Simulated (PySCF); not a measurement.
C5H7O2 (doublet state).
Geometry (GFN2-xTB, Å), atoms numbered from 1 in this order:
```xyz
14
C5H7O2 angstrom
C     -1.073    1.071    0.822
C     -0.637   -0.261    0.393
C     -0.986   -0.578   -1.081
O     -1.823   -0.038   -1.735
C      0.871   -0.468    0.594
C      1.633    0.246   -0.486
O      1.170    0.522   -1.556
H     -2.120    1.273    0.936
H     -0.403    1.904    0.736
H     -1.193   -1.037    0.940
H     -0.438   -1.469   -1.446
H      1.131   -1.528    0.515
H      1.185   -0.121    1.579
H      2.683    0.484   -0.234
```

The hyperfine couplings belong to this conformer and change with its torsions.

As a line formula: `[CH2][C@@H](C=O)CC=O` [radical].

The calculation used UKS B3LYP, pcH-1 on C H O, non-relativistic, mean-field spin-orbit, GIAO (PySCF 2.14.0). Geometry: GFN2-xTB, one conformer, isolated molecule. A GFN2-xTB geometry isn't a minimum of the functional, and hyperfine couplings can be far from their values at a DFT geometry. No stability test was run, so a lower SCF solution isn't excluded.

Q: Break the g tensor into its mass correction, gauge correction and orbital-Zeeman/spin–orbit terms.

A: 
| Δg (ppm) | 1 | 2 | 3 |
| --- | --- | --- | --- |
| relativistic mass correction | -141 | -141 | -141 |
| gauge correction | 7 | 36 | 24 |
| orbital Zeeman/spin–orbit | 19 | 385 | 885 |
| total | -114 | 280 | 769 |

So g = 2.00220, 2.00260, 2.00309 and g_iso = 2.00263; the tensor is rhombic: the two nearest values differ by 45 % of g3 − g1. Axes: g2 points within 10° of the C1–C2 bond.

Q: What are the electron Larmor frequencies g μB B/h along the three axes at 330 mT?

A: 9.2477, 9.2495, 9.2518 GHz for g1, g2 and g3, a range of 4.1 MHz.

Q: How much does each term add to the isotropic shift?

A: The orbital-Zeeman/spin–orbit term 430, the mass correction -141 and the gauge correction 23 ppm, for a total of 312 ppm. The orbital-Zeeman/spin–orbit term is the largest in size. The mass correction is the same along every axis, so the anisotropy comes from the other two: their spans along these axes are 29 (gauge) and 866 ppm (orbital Zeeman/spin–orbit).

Q: At 9.43 GHz, how far is the centre of the isotropic spectrum from where a free electron (g = 2.002319) resonates?

A: B = hν/(g μB) with μB/h = 13.99624 MHz/mT gives 336.49 mT for the free electron and 336.43 mT at g_iso, 0.05 mT lower.

Q: In a frozen sample, at which fields do the three g values resonate at 9.5, 34, 94 and 263 GHz (hyperfine left aside), and which band first spreads them over more than twice a line width of 0.5 mT?

A: 
```json
{"band": "X", "GHz": "9.5", "B(g3) mT": "338.85", "B(g2) mT": "338.94", "B(g1) mT": "339.00", "spread mT": "0.15"}
{"band": "Q", "GHz": "34.0", "B(g3) mT": "1212.74", "B(g2) mT": "1213.03", "B(g1) mT": "1213.27", "spread mT": "0.54"}
{"band": "W", "GHz": "94.0", "B(g3) mT": "3352.87", "B(g2) mT": "3353.68", "B(g1) mT": "3354.35", "spread mT": "1.48"}
{"band": "J", "GHz": "263.0", "B(g3) mT": "9380.89", "B(g2) mT": "9383.18", "B(g1) mT": "9385.03", "spread mT": "4.14"}
```

The spread grows in proportion to the frequency. W band is the first where it exceeds 1.0 mT.

The Mulliken spin populations are largest on C1 (+1.07) and C2 (-0.08). C1 is the only atom above +0.15. The positive populations add up to 1.17 and the negative ones to -0.17, together 2S = 1. The angles at C1 add up to 357.5°, so it is nearly planar; its axial dipolar tensor and the negative couplings of its protons fit spin in a p orbital normal to that plane.

The HOMO–LUMO gaps are 4.49 eV among the α and 4.90 eV among the β orbitals.

Cost: the PySCF run behind this (14 atoms in its input) took 57 s of wall time on one thread of Arm Neoverse V1, with a peak memory of 0.94 GiB. The host was shared with other jobs.
